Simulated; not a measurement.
Reaction (substitution at a C–Si bond): `C[SiH2][SiH]1[CH2][AlH]1` + `[OH][Ti]([OH])([F])[F]` → `C[O][Ti]([OH])([F])[F]` + `[SiH3][SiH]1[CH2][AlH]1`

Program: an electronic-structure code. Geometries: PBE0-D4/def2-TZVP. ΔE: electronic, gas phase. CBS: MP2 limit from def2 TZ/QZ plus the TZ coupled-cluster correction, frozen cores. Functionals use def2-TZVPP. For Ti outer-core shells are correlated without core-valence functions, which leaves a few kJ/mol of doubt a bond. Scalar relativity is left out up to krypton. Each species was taken in one conformer, which may not be the lowest.

Question: Is it downhill or uphill in electronic energy at CCSD(T)/CBS, and by how much? (Estimate.)

Answer: The calculation gave: Uphill: ΔE = +18.5 kcal/mol.

Question: What do these levels give: r2SCAN-D4, ωB97X-V, ωB97M-V, PBE0, MP2/def2-TZVPP, SCS-MP2/def2-QZVPP? (Best estimate.)

Answer: The calculation gave: r2SCAN-D4 18.4, ωB97X-V 17.6, ωB97M-V 19.0, PBE0 18.0, MP2/def2-TZVPP 19.0, SCS-MP2/def2-QZVPP 18.1 kcal/mol.

Largest T1 diagnostic among the species: 0.023, so the coupled-cluster value is less sure than usual.

In def2-TZVPP, CCSD(T) changes the Hartree–Fock value by +2.4 kcal/mol (the triples alone add −0.2 kcal/mol) and MP2 changes it by +4.0 kcal/mol.

Wall times of runs on species here: CCSD(T)/def2-TZVPP single point (4 runs), 4.8 s to 14 min each. They ran on 2 to 4 threads of various AMD EPYC and Arm Neoverse processors, plus one NVIDIA H100 GPU for 2 of the runs. Shared hosts and GPUs; development build.
